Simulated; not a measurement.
# Molecular dynamics of BBrH4

input.yaml

```yaml
crystal:
  periodic: [false, false, false]
  atoms:
    - { symbol: B, position_ang: [0.007546, -0.10753, 0.124138] }
    - { symbol: H, position_ang: [0.000564, 0.282286, 1.323653] }
    - { symbol: H, position_ang: [1.069116, 0.057665, -0.402807] }
    - { symbol: H, position_ang: [-1.06774, -0.013733, -0.392397] }
    - { symbol: Br, position_ang: [0.086294, -2.386218, 0.743834] }
    - { symbol: H, position_ang: [0.04022, -0.917771, 1.39278] }
basis:
  gaussian: { orbitals: def2-SVP }
hamiltonian:
  xc: b3lyp
md:
  timestep: 0.5
  n_steps: 200
  ensemble: nve
  temperature: 100.0
  initial_velocities: maxwell_boltzmann
  seed: 5071
```

Run as:

```bash
$ dft run input.yaml --threads 1 --pin off --max-ram 2048MiB --backend cpu --events-out ev --progress --plain --runs-dir out
```

It starts at the highest image of a converged band, a first-order saddle point between two minima.

Output, in part (one step line in 4, the closing report, with atoms numbered from 0):

```
md step     0: t =     0.00 fs  T =   100.0 K  F+E_penalty+E_count = -70778.40016991 eV  E_kin = 0.051704 eV  conserved = -70778.34846591 eV  (23 SCF iters)
md step     4: t =     2.00 fs  T =    79.0 K  F+E_penalty+E_count = -70778.38920539 eV  E_kin = 0.040863 eV  conserved = -70778.34834235 eV  (22 SCF iters)
md step     8: t =     4.00 fs  T =    58.2 K  F+E_penalty+E_count = -70778.37839462 eV  E_kin = 0.030103 eV  conserved = -70778.34829116 eV  (21 SCF iters)
md step    12: t =     6.00 fs  T =    57.9 K  F+E_penalty+E_count = -70778.37836704 eV  E_kin = 0.029957 eV  conserved = -70778.34841018 eV  (22 SCF iters)
md step    16: t =     8.00 fs  T =    36.7 K  F+E_penalty+E_count = -70778.36735064 eV  E_kin = 0.018994 eV  conserved = -70778.34835638 eV  (21 SCF iters)
md step    20: t =    10.00 fs  T =    16.1 K  F+E_penalty+E_count = -70778.35656850 eV  E_kin = 0.008308 eV  conserved = -70778.34826031 eV  (21 SCF iters)
md step    24: t =    12.00 fs  T =    29.2 K  F+E_penalty+E_count = -70778.36345711 eV  E_kin = 0.015072 eV  conserved = -70778.34838482 eV  (21 SCF iters)
md step    28: t =    14.00 fs  T =    34.0 K  F+E_penalty+E_count = -70778.36591913 eV  E_kin = 0.017558 eV  conserved = -70778.34836141 eV  (22 SCF iters)
md step    32: t =    16.00 fs  T =    35.0 K  F+E_penalty+E_count = -70778.36638932 eV  E_kin = 0.018101 eV  conserved = -70778.34828784 eV  (22 SCF iters)
md step    36: t =    18.00 fs  T =    59.3 K  F+E_penalty+E_count = -70778.37903312 eV  E_kin = 0.030676 eV  conserved = -70778.34835757 eV  (22 SCF iters)
md step    40: t =    20.00 fs  T =    81.3 K  F+E_penalty+E_count = -70778.39044027 eV  E_kin = 0.042050 eV  conserved = -70778.34839010 eV  (21 SCF iters)
md step    44: t =    22.00 fs  T =    89.4 K  F+E_penalty+E_count = -70778.39453645 eV  E_kin = 0.046220 eV  conserved = -70778.34831612 eV  (23 SCF iters)
md step    48: t =    24.00 fs  T =   107.0 K  F+E_penalty+E_count = -70778.40370702 eV  E_kin = 0.055340 eV  conserved = -70778.34836750 eV  (21 SCF iters)
md step    52: t =    26.00 fs  T =   119.8 K  F+E_penalty+E_count = -70778.41032054 eV  E_kin = 0.061958 eV  conserved = -70778.34836281 eV  (21 SCF iters)
md step    56: t =    28.00 fs  T =   127.3 K  F+E_penalty+E_count = -70778.41415343 eV  E_kin = 0.065825 eV  conserved = -70778.34832803 eV  (21 SCF iters)
md step    60: t =    30.00 fs  T =   142.7 K  F+E_penalty+E_count = -70778.42213621 eV  E_kin = 0.073791 eV  conserved = -70778.34834494 eV  (21 SCF iters)
md step    64: t =    32.00 fs  T =   160.3 K  F+E_penalty+E_count = -70778.43121939 eV  E_kin = 0.082871 eV  conserved = -70778.34834833 eV  (21 SCF iters)
md step    68: t =    34.00 fs  T =   180.8 K  F+E_penalty+E_count = -70778.44177785 eV  E_kin = 0.093468 eV  conserved = -70778.34831031 eV  (21 SCF iters)
md step    72: t =    36.00 fs  T =   215.4 K  F+E_penalty+E_count = -70778.45972868 eV  E_kin = 0.111362 eV  conserved = -70778.34836647 eV  (21 SCF iters)
md step    76: t =    38.00 fs  T =   247.5 K  F+E_penalty+E_count = -70778.47631887 eV  E_kin = 0.127984 eV  conserved = -70778.34833508 eV  (21 SCF iters)
md step    80: t =    40.00 fs  T =   286.8 K  F+E_penalty+E_count = -70778.49660463 eV  E_kin = 0.148288 eV  conserved = -70778.34831706 eV  (21 SCF iters)
md step    84: t =    42.00 fs  T =   338.8 K  F+E_penalty+E_count = -70778.52354609 eV  E_kin = 0.175165 eV  conserved = -70778.34838065 eV  (27 SCF iters)
md step    88: t =    44.00 fs  T =   380.5 K  F+E_penalty+E_count = -70778.54508787 eV  E_kin = 0.196731 eV  conserved = -70778.34835716 eV  (27 SCF iters)
md step    92: t =    46.00 fs  T =   421.2 K  F+E_penalty+E_count = -70778.56610845 eV  E_kin = 0.217800 eV  conserved = -70778.34830856 eV  (27 SCF iters)
md step    96: t =    48.00 fs  T =   477.3 K  F+E_penalty+E_count = -70778.59520320 eV  E_kin = 0.246808 eV  conserved = -70778.34839549 eV  (27 SCF iters)
md step   100: t =    50.00 fs  T =   518.5 K  F+E_penalty+E_count = -70778.61647383 eV  E_kin = 0.268086 eV  conserved = -70778.34838734 eV  (24 SCF iters)
md step   104: t =    52.00 fs  T =   549.0 K  F+E_penalty+E_count = -70778.63214277 eV  E_kin = 0.283836 eV  conserved = -70778.34830659 eV  (23 SCF iters)
md step   108: t =    54.00 fs  T =   594.6 K  F+E_penalty+E_count = -70778.65582508 eV  E_kin = 0.307407 eV  conserved = -70778.34841830 eV  (24 SCF iters)
md step   112: t =    56.00 fs  T =   617.3 K  F+E_penalty+E_count = -70778.66756885 eV  E_kin = 0.319154 eV  conserved = -70778.34841450 eV  (24 SCF iters)
md step   116: t =    58.00 fs  T =   617.9 K  F+E_penalty+E_count = -70778.66780090 eV  E_kin = 0.319482 eV  conserved = -70778.34831881 eV  (24 SCF iters)
md step   120: t =    60.00 fs  T =   631.3 K  F+E_penalty+E_count = -70778.67480466 eV  E_kin = 0.326408 eV  conserved = -70778.34839624 eV  (23 SCF iters)
md step   124: t =    62.00 fs  T =   629.0 K  F+E_penalty+E_count = -70778.67367901 eV  E_kin = 0.325240 eV  conserved = -70778.34843933 eV  (24 SCF iters)
md step   128: t =    64.00 fs  T =   598.4 K  F+E_penalty+E_count = -70778.65767557 eV  E_kin = 0.309386 eV  conserved = -70778.34828940 eV  (24 SCF iters)
md step   132: t =    66.00 fs  T =   589.0 K  F+E_penalty+E_count = -70778.65290454 eV  E_kin = 0.304535 eV  conserved = -70778.34836976 eV  (23 SCF iters)
md step   136: t =    68.00 fs  T =   574.3 K  F+E_penalty+E_count = -70778.64536228 eV  E_kin = 0.296939 eV  conserved = -70778.34842317 eV  (24 SCF iters)
md step   140: t =    70.00 fs  T =   534.6 K  F+E_penalty+E_count = -70778.62470103 eV  E_kin = 0.276414 eV  conserved = -70778.34828717 eV  (25 SCF iters)
md step   144: t =    72.00 fs  T =   519.2 K  F+E_penalty+E_count = -70778.61676256 eV  E_kin = 0.268442 eV  conserved = -70778.34832095 eV  (23 SCF iters)
md step   148: t =    74.00 fs  T =   514.7 K  F+E_penalty+E_count = -70778.61456134 eV  E_kin = 0.266117 eV  conserved = -70778.34844392 eV  (25 SCF iters)
md step   152: t =    76.00 fs  T =   479.1 K  F+E_penalty+E_count = -70778.59602387 eV  E_kin = 0.247725 eV  conserved = -70778.34829866 eV  (24 SCF iters)
md step   156: t =    78.00 fs  T =   461.7 K  F+E_penalty+E_count = -70778.58702340 eV  E_kin = 0.238722 eV  conserved = -70778.34830132 eV  (23 SCF iters)
md step   160: t =    80.00 fs  T =   461.2 K  F+E_penalty+E_count = -70778.58688512 eV  E_kin = 0.238445 eV  conserved = -70778.34844057 eV  (23 SCF iters)
md step   164: t =    82.00 fs  T =   429.5 K  F+E_penalty+E_count = -70778.57038827 eV  E_kin = 0.222077 eV  conserved = -70778.34831090 eV  (24 SCF iters)
md step   168: t =    84.00 fs  T =   412.4 K  F+E_penalty+E_count = -70778.56147987 eV  E_kin = 0.213207 eV  conserved = -70778.34827281 eV  (23 SCF iters)
md step   172: t =    86.00 fs  T =   423.5 K  F+E_penalty+E_count = -70778.56738033 eV  E_kin = 0.218950 eV  conserved = -70778.34843062 eV  (23 SCF iters)
md step   176: t =    88.00 fs  T =   406.3 K  F+E_penalty+E_count = -70778.55841368 eV  E_kin = 0.210061 eV  conserved = -70778.34835257 eV  (24 SCF iters)
md step   180: t =    90.00 fs  T =   387.7 K  F+E_penalty+E_count = -70778.54872510 eV  E_kin = 0.200466 eV  conserved = -70778.34825880 eV  (23 SCF iters)
md step   184: t =    92.00 fs  T =   398.0 K  F+E_penalty+E_count = -70778.55419440 eV  E_kin = 0.205765 eV  conserved = -70778.34842936 eV  (25 SCF iters)
md step   188: t =    94.00 fs  T =   380.4 K  F+E_penalty+E_count = -70778.54505301 eV  E_kin = 0.196693 eV  conserved = -70778.34836046 eV  (23 SCF iters)
md step   192: t =    96.00 fs  T =   358.6 K  F+E_penalty+E_count = -70778.53364437 eV  E_kin = 0.185390 eV  conserved = -70778.34825390 eV  (24 SCF iters)
md step   196: t =    98.00 fs  T =   372.1 K  F+E_penalty+E_count = -70778.54079200 eV  E_kin = 0.192404 eV  conserved = -70778.34838833 eV  (23 SCF iters)
md step   200: t =   100.00 fs  T =   372.1 K  F+E_penalty+E_count = -70778.54077704 eV  E_kin = 0.192372 eV  conserved = -70778.34840520 eV  (25 SCF iters)
Total energy: -70778.54101790 eV, -2601.0634069896 hartree
Atom 0 at     0.001052     0.758082    -0.179308 Å, force    -0.421712    -0.005116    -0.259691 eV/Å
Atom 1 at     0.243318     1.421460     0.783690 Å, force     0.097571     0.088491     0.206406 eV/Å
Atom 2 at     0.879687     0.225371    -0.800879 Å, force     0.088872    -0.070533     0.008087 eV/Å
Atom 3 at    -1.146179     0.661966    -0.563408 Å, force     0.205382    -0.007681     0.071117 eV/Å
Atom 4 at     0.092521    -2.494710     0.796156 Å, force     0.052688    -0.099488    -0.031880 eV/Å
Atom 5 at    -0.358653    -3.583185     1.608507 Å, force    -0.022802     0.094327     0.005962 eV/Å
Dipole moment:    -0.064089    -0.219526     0.141652 e Å
```

The run went to its last step. The conserved energy stayed within 0.037 meV per atom of its start (net change 0.01 meV per atom), so the integration is sound. The kinetic energy rose, since the run started high on the potential surface and went downhill. It ends in pieces (BH3 + BrH), so much of that is their flight and rotation, not heat. A run of 0.1 ps of so small a system gives no equilibrium averages. The orbitals stay closed-shell, which can raise the energy where a bond breaks towards radicals; this wasn't checked here.

Between its relaxed ends the band would form B1–Br5, H2–H6 and break B1–H2, Br5–H6. These pairs go: B1–Br5 2.36 → 3.40 Å, H2–H6 1.20 → 5.11 Å, B1–H2 1.26 → 1.19 Å, Br5–H6 1.61 → 1.43 Å. In the last frame they stand as before the step (other bonds may differ from the relaxed reactants and products). It ends as BH3 + BrH. Pairs count as bonded within 1.25 times the sum of covalent radii (0.12 Å more for H–H).

Last frame:

```xyz
6
Properties=species:S:1:pos:R:3
B 0.001 0.758 -0.179
H 0.243 1.421 0.784
H 0.880 0.225 -0.801
H -1.146 0.662 -0.563
Br 0.092 -2.495 0.796
H -0.359 -3.583 1.609
```

Run time: 5.1 min on 1 thread of Intel(R) Xeon(R) Platinum 8488C (Sapphire Rapids), with other jobs on the host, peak memory 0.13 GiB.
